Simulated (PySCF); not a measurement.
PySCF input file for AlH6O2Si2, SMILES [Al+]([O][SiH3])[O][SiH3], charge +1, PBE/def2-TZVP. Geometry: PBE0-D3(BJ)/def2-SVP. The spin state was assumed, not searched. The isomer is the one that the SMILES or the coordinates give; other isomers of the formula were not compared. The values are those of a single conformer.

```python
import numpy as np
from pyscf import gto, scf, dft, lo
from pyscf.data import radii
from pyscf.prop.polarizability import rks as pol

mol = gto.M(
    atom='''
    Al    0.00000000   -0.00000000    0.00000000
    O    -0.00000000    0.00000000    1.61979294
    Si    0.00000000    0.00000000    3.34016073
    H     0.99727970    1.01980897    3.74671825
    H     0.38454062   -1.37357405    3.74671825
    H    -1.38182033    0.35376506    3.74671825
    O     0.00000000   -0.00000000   -1.61979294
    Si   -0.00000000   -0.00000000   -3.34016073
    H     0.99727969   -1.01980897   -3.74671825
    H     0.38454064    1.37357404   -3.74671825
    H    -1.38182033   -0.35376506   -3.74671826
    ''',
    basis='def2-TZVP',
    charge=1,
    spin=0,
    symmetry=True,
    max_memory=1600,
    verbose=4,
)
mf = dft.RKS(mol, xc='pbe').density_fit(auxbasis='def2-universal-jkfit')
mf.grids.level = 3
mf.conv_tol = 1e-10
mf.max_cycle = 100
mf.kernel()
mf.analyze()

# [left out here: the lines that compute and print the populations, bond orders and multipoles]
```

Program output:

```
[...]
MO #157 (B #78), energy= 2.39590679753251 occ= 0
MO #158 (A #80), energy= 2.4138632725697 occ= 0
MO #159 (A #81), energy= 2.58725902889881 occ= 0
MO #160 (B #79), energy= 2.58725917225048 occ= 0
MO #161 (B #80), energy= 2.61263638852858 occ= 0
MO #162 (A #82), energy= 2.61263671535708 occ= 0
MO #163 (A #83), energy= 2.63510905978426 occ= 0
MO #164 (B #81), energy= 2.63510913652326 occ= 0
MO #165 (B #82), energy= 2.65138994142447 occ= 0
MO #166 (A #84), energy= 2.65138995834037 occ= 0
MO #167 (B #83), energy= 2.65674863417929 occ= 0
MO #168 (B #84), energy= 3.0532294489111 occ= 0
MO #169 (A #85), energy= 3.09959627920286 occ= 0
MO #170 (A #86), energy= 3.36615274339415 occ= 0
MO #171 (B #85), energy= 3.54401798964408 occ= 0
MO #172 (A #87), energy= 4.80300145693495 occ= 0
MO #173 (B #86), energy= 4.80325442054304 occ= 0
MO #174 (B #87), energy= 4.8127290754809 occ= 0
MO #175 (A #88), energy= 4.81286388371408 occ= 0
MO #176 (A #89), energy= 4.81840026218839 occ= 0
MO #177 (B #88), energy= 4.81840333696791 occ= 0
MO #178 (B #89), energy= 4.87230688109746 occ= 0
MO #179 (A #90), energy= 4.87231012816468 occ= 0
MO #180 (A #91), energy= 5.00835920217247 occ= 0
MO #181 (B #90), energy= 5.00835920206964 occ= 0
MO #182 (A #92), energy= 5.01816147079178 occ= 0
MO #183 (B #91), energy= 5.01816147088326 occ= 0
MO #184 (A #93), energy= 5.1166216310361 occ= 0
MO #185 (B #92), energy= 5.12539783387535 occ= 0
MO #186 (B #93), energy= 5.87927953372378 occ= 0
MO #187 (A #94), energy= 5.87927954806723 occ= 0
MO #188 (B #94), energy= 5.89784275820028 occ= 0
MO #189 (A #95), energy= 5.89784276822388 occ= 0
MO #190 (B #95), energy= 5.94664358848583 occ= 0
MO #191 (A #96), energy= 5.94664619851505 occ= 0
MO #192 (A #97), energy= 6.04789606808026 occ= 0
MO #193 (B #96), energy= 6.04789920273635 occ= 0
MO #194 (B #97), energy= 6.19451169366842 occ= 0
MO #195 (A #98), energy= 6.21829331687695 occ= 0
MO #196 (A #99), energy= 6.30381847127627 occ= 0
MO #197 (B #98), energy= 6.30381847722936 occ= 0
MO #198 (A #100), energy= 6.48298201198708 occ= 0
MO #199 (B #99), energy= 6.48298201953728 occ= 0
MO #200 (B #100), energy= 6.75725398447414 occ= 0
MO #201 (A #101), energy= 6.77252258132245 occ= 0
MO #202 (A #102), energy= 7.54254098236362 occ= 0
MO #203 (A #103), energy= 8.85598011880818 occ= 0
MO #204 (B #101), energy= 8.85598012003911 occ= 0
MO #205 (B #102), energy= 9.89126927694591 occ= 0
MO #206 (A #104), energy= 10.7443970176274 occ= 0
MO #207 (B #103), energy= 10.9102814132741 occ= 0
MO #208 (A #105), energy= 43.0139884144409 occ= 0
MO #209 (B #104), energy= 43.2567748023141 occ= 0
 ** Mulliken pop on meta-lowdin orthogonal AOs  **
 ** Mulliken pop  **
pop of  0 Al 1s           1.99995
pop of  0 Al 2s           1.99903
pop of  0 Al 3s           0.45911
pop of  0 Al 4s           0.00503
pop of  0 Al 5s           0.00037
pop of  0 Al 2px          1.99973
pop of  0 Al 2py          1.99973
pop of  0 Al 2pz          1.99979
pop of  0 Al 3px          0.29779
pop of  0 Al 3py          0.29779
pop of  0 Al 3pz          0.42447
pop of  0 Al 4px          0.00551
pop of  0 Al 4py          0.00551
pop of  0 Al 4pz          0.00757
pop of  0 Al 5px          0.00041
pop of  0 Al 5py          0.00041
pop of  0 Al 5pz          0.00034
pop of  0 Al 6px          0.00020
pop of  0 Al 6py          0.00020
pop of  0 Al 6pz          0.00147
pop of  0 Al 3dxy         0.00002
pop of  0 Al 3dyz         0.01836
pop of  0 Al 3dz^2        0.00462
pop of  0 Al 3dxz         0.01836
pop of  0 Al 3dx2-y2      0.00002
pop of  0 Al 4dxy         0.00002
pop of  0 Al 4dyz         0.00248
pop of  0 Al 4dz^2        0.00106
pop of  0 Al 4dxz         0.00248
pop of  0 Al 4dx2-y2      0.00002
pop of  0 Al 4f-3         0.00000
pop of  0 Al 4f-2         0.00001
pop of  0 Al 4f-1         0.00159
pop of  0 Al 4f+0         0.00066
pop of  0 Al 4f+1         0.00159
pop of  0 Al 4f+2         0.00001
pop of  0 Al 4f+3         0.00000
pop of  1 O 1s            1.99993
pop of  1 O 2s            1.60623
pop of  1 O 3s            0.00057
pop of  1 O 4s            0.00068
pop of  1 O 5s            0.00008
pop of  1 O 2px           1.78943
pop of  1 O 2py           1.78943
pop of  1 O 2pz           1.55846
pop of  1 O 3px           0.00460
pop of  1 O 3py           0.00460
pop of  1 O 3pz           0.00045
pop of  1 O 4px           0.00037
pop of  1 O 4py           0.00037
pop of  1 O 4pz           0.00202
pop of  1 O 3dxy          0.00003
pop of  1 O 3dyz          0.00040
pop of  1 O 3dz^2         0.00333
pop of  1 O 3dxz          0.00040
pop of  1 O 3dx2-y2       0.00003
pop of  1 O 4dxy          0.00001
pop of  1 O 4dyz          0.00009
pop of  1 O 4dz^2         0.00051
pop of  1 O 4dxz          0.00009
pop of  1 O 4dx2-y2       0.00001
pop of  1 O 4f-3          0.00000
pop of  1 O 4f-2          0.00000
pop of  1 O 4f-1          0.00049
pop of  1 O 4f+0          0.00085
pop of  1 O 4f+1          0.00049
pop of  1 O 4f+2          0.00000
pop of  1 O 4f+3          0.00000
pop of  2 Si 1s           1.99998
pop of  2 Si 2s           1.99955
pop of  2 Si 3s           1.07833
pop of  2 Si 4s           0.00474
pop of  2 Si 5s           0.00033
pop of  2 Si 2px          1.99980
pop of  2 Si 2py          1.99980
pop of  2 Si 2pz          1.99977
pop of  2 Si 3px          0.87036
pop of  2 Si 3py          0.87036
pop of  2 Si 3pz          0.38292
pop of  2 Si 4px          0.01328
pop of  2 Si 4py          0.01328
pop of  2 Si 4pz          0.00766
pop of  2 Si 5px          0.00034
pop of  2 Si 5py          0.00034
pop of  2 Si 5pz          0.00188
pop of  2 Si 6px          0.00007
pop of  2 Si 6py          0.00007
pop of  2 Si 6pz          0.00014
pop of  2 Si 3dxy         0.00642
pop of  2 Si 3dyz         0.00738
pop of  2 Si 3dz^2        0.00822
pop of  2 Si 3dxz         0.00738
pop of  2 Si 3dx2-y2      0.00642
pop of  2 Si 4dxy         0.00143
pop of  2 Si 4dyz         0.00135
pop of  2 Si 4dz^2        0.00201
pop of  2 Si 4dxz         0.00135
pop of  2 Si 4dx2-y2      0.00143
pop of  2 Si 4f-3         0.00042
pop of  2 Si 4f-2         0.00006
pop of  2 Si 4f-1         0.00006
pop of  2 Si 4f+0         0.00095
pop of  2 Si 4f+1         0.00006
pop of  2 Si 4f+2         0.00006
pop of  2 Si 4f+3         0.00048
pop of  3 H 1s            1.04633
pop of  3 H 2s            0.00523
pop of  3 H 3s            0.00053
pop of  3 H 2px           0.00198
pop of  3 H 2py           0.00207
pop of  3 H 2pz           0.00043
pop of  4 H 1s            1.04633
pop of  4 H 2s            0.00523
pop of  4 H 3s            0.00053
pop of  4 H 2px           0.00031
pop of  4 H 2py           0.00374
pop of  4 H 2pz           0.00043
pop of  5 H 1s            1.04633
pop of  5 H 2s            0.00523
pop of  5 H 3s            0.00053
pop of  5 H 2px           0.00379
pop of  5 H 2py           0.00027
pop of  5 H 2pz           0.00043
pop of  6 O 1s            1.99993
pop of  6 O 2s            1.60623
pop of  6 O 3s            0.00057
pop of  6 O 4s            0.00068
pop of  6 O 5s            0.00008
pop of  6 O 2px           1.78943
pop of  6 O 2py           1.78943
pop of  6 O 2pz           1.55846
pop of  6 O 3px           0.00460
pop of  6 O 3py           0.00460
pop of  6 O 3pz           0.00045
pop of  6 O 4px           0.00037
pop of  6 O 4py           0.00037
pop of  6 O 4pz           0.00202
pop of  6 O 3dxy          0.00003
pop of  6 O 3dyz          0.00040
pop of  6 O 3dz^2         0.00333
pop of  6 O 3dxz          0.00040
pop of  6 O 3dx2-y2       0.00003
pop of  6 O 4dxy          0.00001
pop of  6 O 4dyz          0.00009
pop of  6 O 4dz^2         0.00051
pop of  6 O 4dxz          0.00009
pop of  6 O 4dx2-y2       0.00001
pop of  6 O 4f-3          0.00000
pop of  6 O 4f-2          0.00000
pop of  6 O 4f-1          0.00049
pop of  6 O 4f+0          0.00085
pop of  6 O 4f+1          0.00049
pop of  6 O 4f+2          0.00000
pop of  6 O 4f+3          0.00000
pop of  7 Si 1s           1.99998
pop of  7 Si 2s           1.99955
pop of  7 Si 3s           1.07833
pop of  7 Si 4s           0.00474
pop of  7 Si 5s           0.00033
pop of  7 Si 2px          1.99980
pop of  7 Si 2py          1.99980
pop of  7 Si 2pz          1.99977
pop of  7 Si 3px          0.87036
pop of  7 Si 3py          0.87036
pop of  7 Si 3pz          0.38292
pop of  7 Si 4px          0.01328
pop of  7 Si 4py          0.01328
pop of  7 Si 4pz          0.00766
pop of  7 Si 5px          0.00034
pop of  7 Si 5py          0.00034
pop of  7 Si 5pz          0.00188
pop of  7 Si 6px          0.00007
pop of  7 Si 6py          0.00007
pop of  7 Si 6pz          0.00014
pop of  7 Si 3dxy         0.00642
pop of  7 Si 3dyz         0.00738
pop of  7 Si 3dz^2        0.00822
pop of  7 Si 3dxz         0.00738
pop of  7 Si 3dx2-y2      0.00642
pop of  7 Si 4dxy         0.00143
pop of  7 Si 4dyz         0.00135
pop of  7 Si 4dz^2        0.00201
pop of  7 Si 4dxz         0.00135
pop of  7 Si 4dx2-y2      0.00143
pop of  7 Si 4f-3         0.00042
pop of  7 Si 4f-2         0.00006
pop of  7 Si 4f-1         0.00006
pop of  7 Si 4f+0         0.00095
pop of  7 Si 4f+1         0.00006
pop of  7 Si 4f+2         0.00006
pop of  7 Si 4f+3         0.00048
pop of  8 H 1s            1.04633
pop of  8 H 2s            0.00523
pop of  8 H 3s            0.00053
pop of  8 H 2px           0.00198
pop of  8 H 2py           0.00207
pop of  8 H 2pz           0.00043
pop of  9 H 1s            1.04633
pop of  9 H 2s            0.00523
pop of  9 H 3s            0.00053
pop of  9 H 2px           0.00031
pop of  9 H 2py           0.00374
pop of  9 H 2pz           0.00043
pop of  10 H 1s           1.04633
pop of  10 H 2s           0.00523
pop of  10 H 3s           0.00053
pop of  10 H 2px          0.00379
pop of  10 H 2py          0.00027
pop of  10 H 2pz          0.00043
 [note: PySCF takes these on meta-Lowdin orbitals]
 ** Mulliken atomic charges  **
charge of    0Al =      1.44430
charge of    1O =     -0.76398
charge of    2Si =      0.71156
charge of    3H =     -0.05658
charge of    4H =     -0.05658
charge of    5H =     -0.05658
charge of    6O =     -0.76398
charge of    7Si =      0.71156
charge of    8H =     -0.05658
charge of    9H =     -0.05658
charge of   10H =     -0.05658

WARN: System has nonzero charge 1; the dipole moment is origin-dependent.
Location of origin: [0. 0. 0.]

Dipole moment(X, Y, Z, Debye):  0.00000,  0.00000,  0.00000
Mulliken charges [ 0.631  -0.1226  0.2132  0.0313  0.0313  0.0313 -0.1226  0.2132  0.0313
  0.0313  0.0313] spin [0. 0. 0. 0. 0. 0. 0. 0. 0. 0. 0.]
lowdin charges [ 0.4831  0.0297  0.2791 -0.0168 -0.0168 -0.0168  0.0297  0.2791 -0.0168
 -0.0168 -0.0168] spin [0. 0. 0. 0. 0. 0. 0. 0. 0. 0. 0.]
meta_lowdin charges [ 1.4443 -0.764   0.7116 -0.0566 -0.0566 -0.0566 -0.764   0.7116 -0.0566
 -0.0566 -0.0566] spin [0. 0. 0. 0. 0. 0. 0. 0. 0. 0. 0.]
IAO charges [ 1.5385 -0.8317  0.8293 -0.0889 -0.0889 -0.0889 -0.8317  0.8293 -0.0889
 -0.0889 -0.0889] spin [0. 0. 0. 0. 0. 0. 0. 0. 0. 0. 0.]
bond order Al1-O2: Mayer 1.547, Wiberg (Lowdin) 1.867
bond order Al1-Si3: Mayer 0.084, Wiberg (Lowdin) 0.206
bond order O2-Si3: Mayer 0.923, Wiberg (Lowdin) 1.338
bond order Si3-H4: Mayer 0.940, Wiberg (Lowdin) 0.965
bond order Si3-H5: Mayer 0.940, Wiberg (Lowdin) 0.965
bond order Si3-H6: Mayer 0.940, Wiberg (Lowdin) 0.965
bond order Al1-O7: Mayer 1.547, Wiberg (Lowdin) 1.867
bond order Al1-Si8: Mayer 0.084, Wiberg (Lowdin) 0.206
bond order O7-Si8: Mayer 0.923, Wiberg (Lowdin) 1.338
bond order Si8-H9: Mayer 0.940, Wiberg (Lowdin) 0.965
bond order Si8-H10: Mayer 0.940, Wiberg (Lowdin) 0.965
bond order Si8-H11: Mayer 0.940, Wiberg (Lowdin) 0.965
dipole / D [0. 0. 0.] traceless quadrupole (Buckingham) / D A [[-12.7269   0.       0.    ]
 [  0.     -12.7269  -0.    ]
 [  0.      -0.      25.4538]]
ESP charges [ 1.6205 -0.716   0.442  -0.0121 -0.0121 -0.0121 -0.716   0.442  -0.0121
 -0.0121 -0.0121]
Isotropic polarizability 78.0339583256
Polarizability anisotropy 36.9130598523
```

The run converged.

Cost: around 80 core-seconds (rough).
